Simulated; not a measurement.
Basis-set extrapolation for C$_{3}$H$_{8}$SSi, SMILES `CC(C)[Si]S` (PBE0-D4/def2-TZVP geometry, frozen core, the Gaussian-basis code of the program). Multiplicity 1, RHF reference.

```
                      def2-TZVPP   def2-QZVPP
                 HF  -804.777879  -804.803057
    MP2 correlation    -0.812588    -0.869153
CCSD(T) correlation    -0.914465      not run
```

Energies in hartree. Use E(X) = E(∞) + A·exp(−7.88·√X) for Hartree–Fock and E(X) = E(∞) + B·X^(−2.97) for correlation, with X = 3 and 4, and add CCSD(T) minus MP2 of the smaller set to the MP2 limit.

**Question.** What is the CCSD(T) energy at the basis-set limit?

**Answer.** HF limit: -804.803057 + (-0.025178) × 0.13774 = -804.80653. MP2 limit: -0.869153 + (-0.056565) × 0.74074 = -0.91105. Higher-order term: -0.914465 − (-0.812588) = -0.10188. Total: -805.81946 hartree, 3.46 eV below CCSD(T)/def2-TZVPP.

Wall times of runs on this molecule (13 atoms): PBE0-D4/def2-TZVPP single point, 4.2 s; MP2/def2-QZVPP single point, 42 s; PBE0-D4/def2-TZVP relaxation, 44 s; CCSD(T)/def2-TZVPP single point, 4.5 min. They ran on 4 threads (processor not recorded). The program was a development build.
